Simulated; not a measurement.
Reaction: H5Si2O (SMILES [O][SiH2][SiH3], doublet) → H5Si2O (SMILES [SiH2]O[SiH3], doublet)
Each species at its own B3LYP-D3(BJ)/def2-TZVP minimum.

Property: isomerisation energy (electronic), in kcal/mol. Radicals and triplets start from unrestricted determinants; spin-orbit coupling is neglected. CBS(X,Y): correlation extrapolated as X^-3, Hartree-Fock from the larger set. A bracket is a step between two methods taken in the basis named. The functionals are non-relativistic, so their misses hold any scalar relativity. '+ core + X2C': CCSD(T) terms for core correlation (cc-pwCVTZ, 1s frozen past Ne) and scalar relativity (cc-pVTZ-DK).

CCSD(T)/CBS(cc-pV(T+d)Z,cc-pV(Q+d)Z) + [CCSDT(Q) - CCSD(T)]/cc-pV(D+d)Z + core + X2C gives -46.8 kcal/mol.

Question: What does PBE/def2-TZVPD give here, and how do the other levels compare?

Answer: PBE gives -36.5 kcal/mol, 10.3 kcal/mol above it. Differences of the others: B3LYP/def2-TZVPD 3.6; PBE0/def2-TZVPD 4.7; wB97M-V/def2-TZVPD 1.5; CCSD(T)/CBS(cc-pV(T+d)Z,cc-pV(Q+d)Z) + core + X2C -0.7 kcal/mol. Nearer than PBE: B3LYP/def2-TZVPD, PBE0/def2-TZVPD, wB97M-V/def2-TZVPD, CCSD(T)/CBS(cc-pV(T+d)Z,cc-pV(Q+d)Z) + core + X2C.
